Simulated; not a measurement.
`[NH2][Sn]([F])([Cl])[Cl]` + NH₃ → `[NH2][Sn]([NH2])([Cl])[Cl]` + H–F at 400 K and 1 bar (ligand exchange at the Sn–F bond).

Computed with an electronic-structure code on PBE0-D4/def2-TZVP structures; ΔE is electronic, products minus reactants. CBS: MP2 limit from def2 TZ/QZ plus the TZ coupled-cluster correction, frozen cores. This one scheme is used for every species. def2 core potentials past Kr. For Sn outer-core shells are correlated without core-valence functions, which leaves a few kJ/mol of doubt a bond. One conformer a species, not always the lowest.

| species | CCSD(T)/CBS energy (Eh) | H − E (kJ/mol) | S (J/(mol·K)) |
| --- | --- | --- | --- |
| `[NH2][Sn]([F])([Cl])[Cl]` | -1289.42050 | 113.4 | 424.6 |
| NH₃ | -56.50880 | 104.2 | 203.1 |
| `[NH2][Sn]([NH2])([Cl])[Cl]` | -1245.51931 | 179.3 | 428.6 |
| H–F | -100.39570 | 36.5 | 182.2 |

H − E and S are ideal-gas, rigid-rotor, harmonic terms from PBE0-D4/def2-TZVP, for one conformer and one mirror image of each species. 1 Eh = 2625.50 kJ/mol, R = 8.31446 J/(mol·K).

Q: By hand: ΔE, ΔH, ΔS and ΔG.

A: ΔE = (-1245.51931) + (-100.39570) − (-1289.42050) − (-56.50880) = 0.01429 Eh = 37.5 kJ/mol. Δ(H − E) = 179.3 + 36.5 − 113.4 − 104.2 = -1.8, so ΔH = 35.7 kJ/mol. ΔS = 428.6 + 182.2 − 424.6 − 203.1 = -16.9 J/(mol·K). ΔG = 35.7 − 400 × (-16.9)/1000 = 42.5 kJ/mol.

Q: By hand: the equilibrium constant, and the temperature at which ΔG would vanish if ΔH and ΔS stayed fixed.

A: log₁₀ K = −ΔG/(RT ln 10) = -5.5. ΔH and −TΔS have one sign here, so there is no such temperature.

ΔH outweighs TΔS. A doubt of 5 kJ/mol in ΔE shifts log₁₀ K by 0.7 here. Other conformers and mirror images would add mixing entropy, several J/(mol·K) or more a flexible species. Modes under 60 cm⁻¹, often nearly free rotors, make the harmonic entropy too high. These are equilibria of isolated gas molecules and say nothing of rates. Largest T1 diagnostic: 0.012 (customary marks: 0.02 for closed shells, 0.045 for open ones).

Wall-clock times of runs on species here (2 to 9 atoms): PBE0-D4/def2-TZVP relaxation (4 runs), 0.76 s to 2.3 min each; PBE0-D4/def2-TZVP vibrational analysis (4 runs), 1.2 s to 8.9 min each. They ran on 2 to 4 threads of various AMD EPYC and Arm Neoverse processors (where recorded). Some hosts were shared, so the times are rough. The program was a development build.
